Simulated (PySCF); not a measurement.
# Telling isomers of C₆H₁₀O₃ apart by NMR

PySCF 2.14 calculation with shielding tensors at PBE0/pcSseg-1 (GIAO) and structure optimised with GFN2-xTB; relativity neglected, isolated molecule, one averaged value for each set of equivalent atoms, one computed conformer.

References, each an isolated molecule treated in the same way: ¹H (31.72 ppm), ¹³C (186.93 ppm) against TMS. Where no couplings were computed, multiplicities follow the n + 1 count of equivalent neighbours, and m marks all less simple cases (inequivalent or close neighbours, rings, F or P nearby). Shifts are as computed. Against solution values, carbons near 30 ppm lie about +3 ppm off and those near 130 ppm about +5 ppm. Of 1211 compounds with measured shifts, 218 miss one by over three times the rms of a fit or turn the order of signals round; such compounds aren't used in these exercises. OH and NH positions are gas-phase values without hydrogen bonding to other molecules.

(1) Tabulate the signals of `C=C(OC)OC(=O)CC`, `COC(=O)OC1CCC1`, `C[C@H](O)C(=O)OC1CC1`, `C=C(COC)OC(C)=O` and their relative energies.

(2) What is the quickest way to tell C=C(OC)OC(=O)CC from C=C(COC)OC(C)=O?

(3) What is the quickest way to tell C[C@H](O)C(=O)OC1CC1 from C=C(COC)OC(C)=O?

(4) What is the quickest way to tell C=C(OC)OC(=O)CC from COC(=O)OC1CCC1?

## Answers

(1) 
```json
{"SMILES": "C=C(OC)OC(=O)CC", "carbon types": "2×C 2×CH2 2×CH3", "δC": "176.3, 162.8, 80.0, 54.5, 31.4, 10.5", "δH": "4.47 (br s, 1H), 4.21 (br s, 1H), 3.73 (s, 3H), 2.42 (q, 2H), 1.19 (t, 3H)", "E rel. (kcal/mol)": "11.9"}
{"SMILES": "COC(=O)OC1CCC1", "carbon types": "1×C 1×CH 3×CH2 1×CH3", "δC": "162.2, 70.8, 55.8, 31.6, 12.5", "δH": "5.69 (m, 1H), 3.93 (s, 3H), 2.44 (m, 2H), 2.36 (m, 2H), 1.82 (m, 1H), 1.62 (m, 1H)", "E rel. (kcal/mol)": "0.0"}
{"SMILES": "C[C@H](O)C(=O)OC1CC1", "carbon types": "1×C 2×CH 2×CH2 1×CH3", "δC": "185.8, 71.1, 51.0, 25.6, 8.1, 6.7", "δH": "5.12 (m, 1H), 4.21 (q, 1H), 2.54 (br s, 1H), 1.31 (d, 3H), 0.94 (m, 1H), 0.81 (m, 1H), 0.72 (m, 1H), 0.72 (m, 1H)", "E rel. (kcal/mol)": "8.2"}
{"SMILES": "C=C(COC)OC(C)=O", "carbon types": "2×C 2×CH2 2×CH3", "δC": "173.8, 164.2, 101.8, 74.5, 60.5, 24.1", "δH": "4.89 (m, 1H), 4.75 (m, 1H), 4.46 (s, 2H), 3.43 (s, 3H), 2.14 (s, 3H)", "E rel. (kcal/mol)": "15.1"}
```

Energies are electronic energies at PBE0/pcSseg-1 on these geometries, without zero-point or thermal terms, each for the one conformer computed, which needn't be the lowest.

(2) Both give the same number of carbon signals, with the same numbers of each carbon type, so the positions decide. The first has an sp3 CH2 α to a carbonyl at 31.4 ppm, the second a β carbon of an enol-ether or enamine type C=C (CH2) at 101.8 ppm. Their most deshielded carbons lie at 176.3 and 173.8 ppm. In the proton spectra the most deshielded non-exchanging signals are 4.47 (br s, 1H) and 4.89 (m, 1H).

(3) Both give the same number of carbon signals, but DEPT or the intensities differ. The first has an sp3 CH bonded to O, α to a carbonyl at 71.1 ppm, the second a β carbon of an enol-ether or enamine type C=C (CH2) at 101.8 ppm. Their most deshielded carbons lie at 185.8 and 173.8 ppm.

(4) Count the carbon signals: 6 against 5. The first has a β carbon of an enol-ether or enamine type C=C (CH2) at 80.0 ppm, the second an sp3 CH bonded to O at 70.8 ppm. Their most deshielded carbons lie at 176.3 and 162.2 ppm. In the proton spectra the most deshielded non-exchanging signals are 4.47 (br s, 1H) and 5.69 (m, 1H).

Cost: 4 timed runs behind this (PBE0/pcSseg-1 NMR shielding; inputs of 19 atoms) needed 37 s to 1.9 min of wall time each, on one thread of AMD EPYC or Intel Xeon Platinum 8488C (where recorded). Some hosts were shared with other jobs.
